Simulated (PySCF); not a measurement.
Isomers of C4H13FOSi3.

All values: PBE0/pcSseg-1 (PySCF) at GFN2-xTB geometries, gas phase, one conformer each.

Task: Rank by LUMO energy, highest first.
A. `[CH3:1][SiH2:2][CH2:3][O:4]/[C:5]([SiH3:6])=[CH:7]\[SiH2:8][F:9]` with C1–Si2–C3–O4 -59°, Si2–C3–O4–C5 177°, C3–O4–C5–Si6 180°, C5–C7–Si8–F9 178°
B. `[F:1][CH2:2][C@@H:3]1[CH2:4][Si@H:5]([CH2:6][SiH3:7])[O:8][SiH2:9]1` with F1–C2–C3–C4 179°, C4–Si5–C6–Si7 -54°, C2–C3–C4–Si5 -158°, C3–C4–Si5–C6 140°, C4–Si5–O8–Si9 -6°, Si5–O8–Si9–C3 -11°
C. `[CH3:1][O:2][SiH2:3]/[C:4](=[CH:5]\[F:6])[SiH2:7][SiH2:8][CH3:9]` with C1–O2–Si3–C4 -61°, O2–Si3–C4–C5 75°, Si3–C4–Si7–Si8 63°, C4–Si7–Si8–C9 17°
D. `[CH3:1][CH2:2][SiH2:3][O:4]/[C:5]([SiH3:6])=[CH:7]/[SiH2:8][F:9]` with C1–C2–Si3–O4 176°, C2–Si3–O4–C5 180°, Si3–O4–C5–Si6 178°, C5–C7–Si8–F9 176°

Result: B (0.40 eV), A (-0.57 eV), D (-0.75 eV), C (-0.88 eV).

Task: Rank by the highest Hirshfeld charge on any atom, highest value first.
A. `[F:1][CH2:2][C@@H:3]1[CH2:4][Si@H:5]([CH2:6][SiH3:7])[O:8][SiH2:9]1` with F1–C2–C3–C4 179°, C4–Si5–C6–Si7 -54°, C2–C3–C4–Si5 -158°, C3–C4–Si5–C6 140°, C4–Si5–O8–Si9 -6°, Si5–O8–Si9–C3 -11°
B. `[CH3:1][O:2][SiH2:3]/[C:4](=[CH:5]\[F:6])[SiH2:7][SiH2:8][CH3:9]` with C1–O2–Si3–C4 -61°, O2–Si3–C4–C5 75°, Si3–C4–Si7–Si8 63°, C4–Si7–Si8–C9 17°
C. `[CH3:1][SiH2:2][CH2:3][O:4]/[C:5]([SiH3:6])=[CH:7]\[SiH2:8][F:9]` with C1–Si2–C3–O4 -59°, Si2–C3–O4–C5 177°, C3–O4–C5–Si6 180°, C5–C7–Si8–F9 178°

Result: A (+0.424 e), C (+0.401 e), B (+0.386 e).

Task: Rank by the lowest Hirshfeld charge on any atom, highest value first.
A. `[CH3:1][CH2:2][O:3]/[C:4](=[CH:5]\[SiH2:6][F:7])[SiH2:8][SiH3:9]` with C1–C2–O3–C4 176°, C2–O3–C4–C5 166°, C4–C5–Si6–F7 -176°, O3–C4–Si8–Si9 -70°
B. `[F:1][CH2:2][C@@H:3]1[CH2:4][Si@H:5]([CH2:6][SiH3:7])[O:8][SiH2:9]1` with F1–C2–C3–C4 179°, C4–Si5–C6–Si7 -54°, C2–C3–C4–Si5 -158°, C3–C4–Si5–C6 140°, C4–Si5–O8–Si9 -6°, Si5–O8–Si9–C3 -11°
C. `[CH2:1]=[C:2]([F:3])[SiH2:4][O:5][SiH2:6][SiH:7]([CH3:8])[CH3:9]` with C1–C2–Si4–O5 0°, O5–Si6–Si7–C8 73°

Result: A (-0.221 e), C (-0.299 e), B (-0.316 e).

All values together:

```json
{"SMILES": "C=C(F)[SiH2]O[SiH2][SiH](C)C", "μ (D)": "2.60", "HOMO (eV)": "-7.62", "LUMO (eV)": "-0.57", "lowest IAO charge (e)": "-0.891 (O)", "highest IAO charge (e)": "+1.019 (Si)", "lowest Hirshfeld charge (e)": "-0.299 (O)", "highest Hirshfeld charge (e)": "+0.405 (Si)"}
{"SMILES": "CC[SiH2]O/C([SiH3])=C/[SiH2]F", "μ (D)": "2.58", "HOMO (eV)": "-7.41", "LUMO (eV)": "-0.75", "lowest IAO charge (e)": "-0.584 (O)", "highest IAO charge (e)": "+1.099 (Si)", "lowest Hirshfeld charge (e)": "-0.215 (F)", "highest Hirshfeld charge (e)": "+0.416 (Si)"}
{"SMILES": "C[SiH2]CO/C([SiH3])=C\\[SiH2]F", "μ (D)": "2.71", "HOMO (eV)": "-7.19", "LUMO (eV)": "-0.57", "lowest IAO charge (e)": "-0.715 (C)", "highest IAO charge (e)": "+1.075 (Si)", "lowest Hirshfeld charge (e)": "-0.216 (F)", "highest Hirshfeld charge (e)": "+0.401 (Si)"}
{"SMILES": "CO[SiH2]/C(=C\\F)[SiH2][SiH2]C", "μ (D)": "1.35", "HOMO (eV)": "-7.69", "LUMO (eV)": "-0.88", "lowest IAO charge (e)": "-0.699 (C)", "highest IAO charge (e)": "+0.996 (Si)", "lowest Hirshfeld charge (e)": "-0.219 (O)", "highest Hirshfeld charge (e)": "+0.386 (Si)"}
{"SMILES": "CCO/C(=C\\[SiH2]F)[SiH2][SiH3]", "μ (D)": "3.93", "HOMO (eV)": "-6.97", "LUMO (eV)": "-0.83", "lowest IAO charge (e)": "-0.550 (F)", "highest IAO charge (e)": "+1.096 (Si)", "lowest Hirshfeld charge (e)": "-0.221 (F)", "highest Hirshfeld charge (e)": "+0.405 (Si)"}
{"SMILES": "FC[C@@H]1C[Si@H](C[SiH3])O[SiH2]1", "μ (D)": "2.45", "HOMO (eV)": "-8.10", "LUMO (eV)": "0.40", "lowest IAO charge (e)": "-0.892 (O)", "highest IAO charge (e)": "+1.130 (Si)", "lowest Hirshfeld charge (e)": "-0.316 (O)", "highest Hirshfeld charge (e)": "+0.424 (Si)"}
```

Conformers: `[CH2:1]=[C:2]([F:3])[SiH2:4][O:5][SiH2:6][SiH:7]([CH3:8])[CH3:9]` with C1–C2–Si4–O5 0°, O5–Si6–Si7–C8 73°; `[CH3:1][CH2:2][SiH2:3][O:4]/[C:5]([SiH3:6])=[CH:7]/[SiH2:8][F:9]` with C1–C2–Si3–O4 176°, C2–Si3–O4–C5 180°, Si3–O4–C5–Si6 178°, C5–C7–Si8–F9 176°; `[CH3:1][SiH2:2][CH2:3][O:4]/[C:5]([SiH3:6])=[CH:7]\[SiH2:8][F:9]` with C1–Si2–C3–O4 -59°, Si2–C3–O4–C5 177°, C3–O4–C5–Si6 180°, C5–C7–Si8–F9 178°; `[CH3:1][O:2][SiH2:3]/[C:4](=[CH:5]\[F:6])[SiH2:7][SiH2:8][CH3:9]` with C1–O2–Si3–C4 -61°, O2–Si3–C4–C5 75°, Si3–C4–Si7–Si8 63°, C4–Si7–Si8–C9 17°; `[CH3:1][CH2:2][O:3]/[C:4](=[CH:5]\[SiH2:6][F:7])[SiH2:8][SiH3:9]` with C1–C2–O3–C4 176°, C2–O3–C4–C5 166°, C4–C5–Si6–F7 -176°, O3–C4–Si8–Si9 -70°; `[F:1][CH2:2][C@@H:3]1[CH2:4][Si@H:5]([CH2:6][SiH3:7])[O:8][SiH2:9]1` with F1–C2–C3–C4 179°, C4–Si5–C6–Si7 -54°, C2–C3–C4–Si5 -158°, C3–C4–Si5–C6 140°, C4–Si5–O8–Si9 -6°, Si5–O8–Si9–C3 -11°.

Time and hardware: 6 timed runs behind this (PBE0/pcSseg-1 NMR shielding; inputs of 22 atoms) took 51 s to 1.7 min of wall time each (median 62 s), on one thread of Arm Neoverse V1 or Intel Xeon at 2.7 GHz (where recorded). Some hosts were shared with other jobs.
